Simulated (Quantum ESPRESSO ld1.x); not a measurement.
ld1.x (Quantum ESPRESSO 7.5) input

```
 &input
    atom='Am',
    iswitch=1,
    rel=1,
    dft='BLYP',
    config='[Rn] 5f6',
    verbosity='high',
    prefix='ld1',
    max_out_wfc=37,
    file_charge='ld1.rho',
 /
```

Command: `OMP_NUM_THREADS=1 ld1.x < ld1.in > ld1.out`

Output (excerpt):

```
     Program LD1 v.7.5 starts

     --------------------------- All-electron run ----------------------------

     scalar relativistic calculation

     atomic number is 95.00
     dft =BLYP   lsd =0 sic =0 latt =0  beta=0.20 tr2=1.0E-14
     Exchange-correlation= BLYP
                           (   1   3   1   3   0   0   0)
     mesh =2145 r(mesh) =  99.29777 a.u. xmin = -8.00 dx = 0.00800
     1 Ry =  13.60569312 eV, c = 137.03599908

     n l     nl                  e(Ry)          e(Ha)          e(eV)
     1 0     1S 1( 2.00)   -9238.762645296   -4619.381322648-125699.7693881
     2 0     2S 1( 2.00)   -1750.482101062    -875.241050531 -23816.5222843
     2 1     2P 1( 6.00)   -1436.068281653    -718.034140826 -19538.7043438
     3 0     3S 1( 2.00)    -447.996159245    -223.998079623  -6095.2982630
     3 1     3P 1( 6.00)    -361.472918522    -180.736459261  -4918.0896017
     4 0     4S 1( 2.00)    -117.752265306     -58.876132653  -1602.1011863
     4 1     4P 1( 6.00)     -89.552886392     -44.776443196  -1218.4290905
     3 2     3D 1(10.00)    -290.508033011    -145.254016505  -3952.5631469
     5 0     5S 1( 2.00)     -28.040000683     -14.020000342   -381.5036445
     5 1     5P 1( 6.00)     -19.176230862      -9.588115431   -260.9059124
     4 2     4D 1(10.00)     -62.588195818     -31.294097909   -851.5557854
     6 0     6S 1( 2.00)      -5.701675491      -2.850837746    -77.5752470
     5 2     5D 1(10.00)     -10.224075457      -5.112037729   -139.1056331
     4 3     4F 1(14.00)     -34.471525143     -17.235762572   -469.0089926
     6 1     6P 1( 6.00)      -3.566211120      -1.783105560    -48.5207741
     5 3     5F 1( 6.00)      -2.156618760      -1.078309380    -29.3422930

     final scf error:  4.0E-15 reached in  45 iterations

     Etot =  -60780.490533 Ry,  -30390.245266 Ha, -826960.702055 eV

     Ekin =   72646.734398 Ry,   36323.367199 Ha,  988409.174610 eV
     Encl = -154747.771883 Ry,  -77373.885941 Ha,-2105450.695707 eV
     Eh   =   22322.346431 Ry,   11161.173216 Ha,  303710.995329 eV
     Exc  =   -1001.799479 Ry,    -500.899740 Ha,  -13630.176288 eV
```

Run on one thread of a shared host, so times are rough (Intel(R) Xeon(R) Processor @ 2.60GHz): 0.92 s of CPU time, 0.96 s wall, 45 iterations on 2145 mesh points.
